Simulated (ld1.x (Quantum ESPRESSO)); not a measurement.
**Configuration tests for plutonium (Pu) (TM)**

```json
{
 "Element": "plutonium",
 "Generator": "ld1.x (Quantum ESPRESSO) 7.5",
 "Type": "norm-conserving Troullier–Martins (Kleinman–Bylander form)",
 "Functional": "PBE",
 "Relativity": "non-relativistic",
 "Frozen core": "[Rn]",
 "Valence charge": "8",
 "Reference configuration": "5f6 6d0 7s2 7p0",
 "Partial waves": "7p (bound, empty): rc 4.05 bohr; 6d (bound, empty): rc 2.50 bohr; 5f (bound): rc 1.88 bohr; 7s (bound): rc 3.35 bohr",
 "Local potential": "the s channel",
 "Core correction": "Bessel-smoothed model core inside 1.60 bohr"
}
```

Energies are relative to the spin-unpolarised reference configuration 5f6 6d0 7s2 7p0; without spin polarisation the order of configurations can differ from experiment. Not all tests gave a result: 2 of 7 tests not solved or not reliable (1 of them converged, to errors over 20 eV).

```
valence configuration  charge  ΔE all-electron (eV)  error AE − PS (meV)
      5f6 6d0 7s1 7p0      +1                 5.332                 -0.8
      5f6 6d0 7s0 7p0      +2                15.250                  -45
      5f5 6d1 7s1 7p0      +1                12.823                 -781
```

What are ΔE and the potential's error for 5f4 6d0 7s0 7p0?

ΔE = 85.378 eV all-electron; the error (AE − PS) is -6713 meV.

What are ΔE and the potential's error for 5f5 6d0 7s0 7p0?

ΔE = 42.751 eV all-electron; the error (AE − PS) is -1836 meV.

These tests converged, but a pseudo level misses the all-electron one widely, so the file describes the atom poorly there or has found another state: 5f5 6d0 7s0 7p0: 5f by 3.4 eV (a node warning on the way); 5f4 6d0 7s0 7p0: 5f by 6.3 eV (a node warning on the way).

Run time: the calculation behind this took 4.5 s on one thread (processor not recorded).
